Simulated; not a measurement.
Reactions of `C[SiH2][SiH](Cl)Cl`.

Isolated molecules relaxed with PBE0-D4/def2-TZVP; ΔE leaves out vibrations. CCSD(T)/CBS is the MP2 limit (def2-TZVPP, def2-QZVPP) plus CCSD(T) − MP2 in def2-TZVPP, frozen cores. This one scheme is used for every species. Functionals use def2-TZVPP. B3LYP here is the variant with VWN-RPA as its local correlation; programs differ in this. Elements past krypton have def2 core potentials. For As, Ge, I outer-core shells are correlated without core-valence functions, which leaves a few kJ/mol of doubt a bond. Scalar relativity is left out up to krypton. Each species was taken in one conformer, which may not be the lowest.

```json
{"reaction": "`C[SiH2][SiH](Cl)Cl` + silanol → `[SiH3]O[SiH](Cl)Cl` + `C[SiH3]`", "CCSD(T)/CBS(def2) (kcal/mol)": "-30.7"}
{"reaction": "`C[SiH2][SiH](Cl)Cl` + `O[SiH](O)C[SiH](F)F` → `O[SiH](O)C[SiH](Cl)Cl` + `C[SiH2][SiH](F)F`", "CCSD(T)/CBS(def2) (kcal/mol)": "?"}
{"reaction": "`C[SiH2][SiH](Cl)Cl` + `[OH][GeH3]` → `C[SiH2][O][GeH3]` + dichlorosilane", "CCSD(T)/CBS(def2) (kcal/mol)": "-25.7"}
{"reaction": "`C[SiH2][SiH](Cl)Cl` + arsine → `C[SiH2][AsH2]` + dichlorosilane", "CCSD(T)/CBS(def2) (kcal/mol)": "-6.8"}
{"reaction": "`C[SiH2][SiH](Cl)Cl` + `CCC(C)O` → `C[SiH2][SiH](C)Cl` + `CCC(O)Cl`", "CCSD(T)/CBS(def2) (kcal/mol)": "23.9"}
{"reaction": "`C[SiH2][SiH](Cl)Cl` + `F[SiH2]C[SiH2]Cl` → `F[SiH2][SiH](Cl)Cl` + `C[SiH2]C[SiH2]Cl`", "CCSD(T)/CBS(def2) (kcal/mol)": "4.6"}
{"reaction": "`C[SiH2][SiH](Cl)Cl` + `O[SiH](F)N[SiH2]F` → `C[SiH2]N[SiH2]F` + `O[SiH](F)[SiH](Cl)Cl`", "CCSD(T)/CBS(def2) (kcal/mol)": "?"}
{"reaction": "`C[SiH2][SiH](Cl)Cl` + `COB(N)F` → `CO[SiH](Cl)Cl` + `C[SiH2]B(N)F`", "CCSD(T)/CBS(def2) (kcal/mol)": "?"}
{"reaction": "`C[SiH2][SiH](Cl)Cl` + `N[SiH](O)O` → `O[SiH](O)N[SiH](Cl)Cl` + `C[SiH3]`", "CCSD(T)/CBS(def2) (kcal/mol)": "-18.1"}
{"reaction": "`C[SiH2][SiH](Cl)Cl` + `Cl[SiH2]CI` → `Cl[SiH](Cl)I` + `C[SiH2]C[SiH2]Cl`", "CCSD(T)/CBS(def2) (kcal/mol)": "-31.8"}
```

Fill in the missing values. (Estimate.)

The calculation gave: `C[SiH2][SiH](Cl)Cl` + `O[SiH](O)C[SiH](F)F` → `O[SiH](O)C[SiH](Cl)Cl` + `C[SiH2][SiH](F)F`: +2.7 kcal/mol; `C[SiH2][SiH](Cl)Cl` + `O[SiH](F)N[SiH2]F` → `C[SiH2]N[SiH2]F` + `O[SiH](F)[SiH](Cl)Cl`: +8.9 kcal/mol; `C[SiH2][SiH](Cl)Cl` + `COB(N)F` → `CO[SiH](Cl)Cl` + `C[SiH2]B(N)F`: +6.7 kcal/mol.

Largest T1 diagnostic: 0.012, for `C[SiH2]B(N)F`.

Wall-clock times of runs on species here (4 to 15 atoms): PBE0-D4/def2-TZVPP single point (28 runs), 0.35 to 13 s each on 2 to 4 threads, plus one NVIDIA H100 GPU for 6 of the runs; PBE0-D4/def2-TZVP relaxation (28 runs), 1.4 to 97 s each on 2 to 4 threads, plus one NVIDIA H100 GPU for 7 of the runs; CCSD(T)/def2-QZVPP single point (4 runs), 16 s to 2.5 min each on 2 to 4 threads, plus one NVIDIA H100 GPU for 2 of the runs; PBE0-D4/def2-TZVP vibrational analysis (18 runs), 4.7 s to 2.9 min each on 2 to 4 threads. They ran on various AMD EPYC, Arm Neoverse and Intel Xeon processors (where recorded). Some hosts and some GPUs were shared, and the program was a development build.
